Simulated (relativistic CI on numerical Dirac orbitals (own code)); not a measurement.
A reference radial Dirac CI calculation of Lv⁷⁺ gave the lowest total energy -52038.25075 Ha in 36 SCF steps, from this input:

```
atom Lv  Z=116  charge=7  electrons=109
nucleus A=293  rms_radius_fm=6.1226
hamiltonian dirac-coulomb  breit=on  qed=on  c_scale=1
orbitals kli  potential=per-configuration
slater_scale 1
correlation none
mixing on
grid step=0.0125 r_max=40.5
scf mixing=0.4 start=green max_iterations=150 tolerance=2e-08 node_fill=0.05
configurations
  [Rn] 5f14 6d7 7s2
  [Rn] 5f14 6d9
  [Rn] 5f14 6d8 7s
end
```

One setting was then changed, and the output read:

```
SCF 1: [Rn] 5f14 6d7 7s2
 iter      energy (Ha)   residual   last orbital (Ha)
    1    -52008.921636   4.97e+00     -6.60723
    2    -52170.484343   2.19e+00     -4.63141
    3    -52192.504519   5.04e-01     -3.81628
    4    -52193.665958   2.14e-01     -3.83089
    5    -52193.878032   4.06e-02     -3.75215
    6    -52193.874633   1.58e-02     -3.73093
    7    -52193.878705   5.19e-03     -3.73453
    8    -52193.880460   6.82e-04     -3.73681
    9    -52193.880350   1.82e-04     -3.73652
   10    -52193.880307   3.61e-06     -3.73642
   11    -52193.880307   1.65e-07     -3.73642
   12    -52193.880307   1.97e-08     -3.73642
SCF 2: [Rn] 5f14 6d9
 iter      energy (Ha)   residual   last orbital (Ha)
    1    -52005.483679   5.01e+00     -8.77207
    2    -52171.225840   2.19e+00     -5.45783
    3    -52193.367971   5.05e-01     -4.16762
    4    -52194.549273   2.22e-01     -4.21848
    5    -52194.790611   4.44e-02     -4.08762
    6    -52194.789649   1.60e-02     -4.05169
    7    -52194.793466   5.42e-03     -4.05749
    8    -52194.795124   7.28e-04     -4.06152
    9    -52194.795016   1.77e-04     -4.06106
   10    -52194.794979   3.49e-06     -4.06091
   11    -52194.794979   1.08e-07     -4.06091
   12    -52194.794979   1.91e-08     -4.06091
SCF 3: [Rn] 5f14 6d8 7s
 iter      energy (Ha)   residual   last orbital (Ha)
    1    -52007.249949   5.00e+00     -6.60723
    2    -52170.906080   2.19e+00     -4.61129
    3    -52192.965177   5.05e-01     -3.79214
    4    -52194.139582   2.17e-01     -3.80720
    5    -52194.364245   4.07e-02     -3.72616
    6    -52194.361511   1.68e-02     -3.70504
    7    -52194.366038   4.60e-03     -3.70908
    8    -52194.367531   7.38e-04     -3.71118
    9    -52194.367494   5.79e-04     -3.71110
   10    -52194.367373   3.05e-06     -3.71078
   11    -52194.367372   9.57e-07     -3.71077
   12    -52194.367372   1.92e-08     -3.71077
orbital energies (Ha): 5f5/2 -8.1825  5f7/2 -7.8713  6s -10.3534  6p1/2 -8.7173  6p3/2 -6.3550  6d3/2 -4.3290  6d5/2 -4.0875  7s -3.7364
configuration averages (Ha): Dirac-Coulomb, Breit, QED
  6d7 7s2                     -52193.880307    0.000000   64.573922
  6d9                         -52194.794979    0.000000   64.562800
  6d8 7s                      -52194.367372    0.000000   64.568288
levels: no., configuration, term, J, E (cm-1), weight
   1 6d9                    2D   5/2              0.0  0.98
   2 6d9                    2D   3/2          45306.8  0.93
   3 6d8 7s                 4F   9/2          63597.5  0.91
   4 6d8 7s                 4F   7/2          77764.3  0.45
   5 6d8 7s                 4P   5/2          78430.7  0.48
   6 6d8 7s                 2D   3/2          84310.3  0.46
   7 6d8 7s                 4P   1/2         100259.8  0.55
   8 6d8 7s                 4F   5/2         113339.7  0.77
   9 6d8 7s                 4F   7/2         115006.8  0.54
  10 6d8 7s                 4P   3/2         121954.6  0.74
  11 6d8 7s                 2F   5/2         127088.1  0.40
  12 6d8 7s                 2P   3/2         129315.8  0.49
  13 6d8 7s                 2G   9/2         130973.5  0.85
  14 6d8 7s                 2G   7/2         135157.4  0.81
lowest total energy -52130.330332 Ha
end: converged
```

Task: Which setting was changed?
A. Breit term
B. end of the grid
C. configuration list
D. charge

Result: A. The Breit term off.
